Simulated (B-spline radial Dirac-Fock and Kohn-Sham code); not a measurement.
**Two-hole binding energies of Mc**

System: atomic moscovium, [Rn] 5f14 6d10 7s2 7p3 (predicted ground configuration).

Model: ΔSCF Dirac-Fock with Breit, self-energy and vacuum polarisation, finite nucleus, configuration average. Program: a radial B-spline solver. U is the two-hole binding energy less the two single-hole energies, the effective repulsion of the holes after relaxation. Each two-hole energy is an average over J within one jj subconfiguration.

| holes | E(a) (eV) | E(b) (eV) | E(ab) (eV) | U (eV) |
| --- | --- | --- | --- | --- |
| 1s⁻² | 205200.1 | 205200.1 | 413725.6 | 3325.3 |
| 1s⁻¹ 3p3/2⁻¹ | 205200.1 | 7989.9 | 213395.4 | 205.3 |
| 2s⁻¹ 2p1/2⁻¹ | 42522.8 | 41436.8 | 84473.9 | 514.3 |
| 2p1/2⁻² | 41436.8 | 41436.8 | 83611.4 | 737.8 |
| 2p3/2⁻² | 28962.9 | 28962.9 | 58342.6 | 416.9 |
| 2s⁻¹ 3d3/2⁻¹ | 42522.8 | 7164.9 | 49882.7 | 194.9 |
| 2p3/2⁻¹ 3p1/2⁻¹ | 28962.9 | 11040.0 | ? | ? |
| 2p3/2⁻¹ 3d3/2⁻¹ | 28962.9 | 7164.9 | 36321.4 | 193.6 |
| 3p1/2⁻² | 11040.0 | 11040.0 | 22245.9 | 165.9 |
| 3p3/2⁻² | 7989.9 | 7989.9 | 16095.3 | 115.5 |
| 3d5/2⁻² | 6666.4 | 6666.4 | 13465.5 | 132.6 |
| 4f5/2⁻¹ 4f7/2⁻¹ | 1177.2 | 1137.1 | 2368.3 | 53.9 |
| 4f7/2⁻² | 1137.1 | 1137.1 | 2326.4 | 52.2 |
| 5d3/2⁻¹ 5d5/2⁻¹ | 375.2 | 339.3 | 738.2 | 23.6 |

Q: Give the missing two-hole energy and U.

A: E(ab) = 40216.7 eV and U = 213.9 eV.

Values without a named source are computed, but for edge energies of neutral atoms, which are taken from tables.
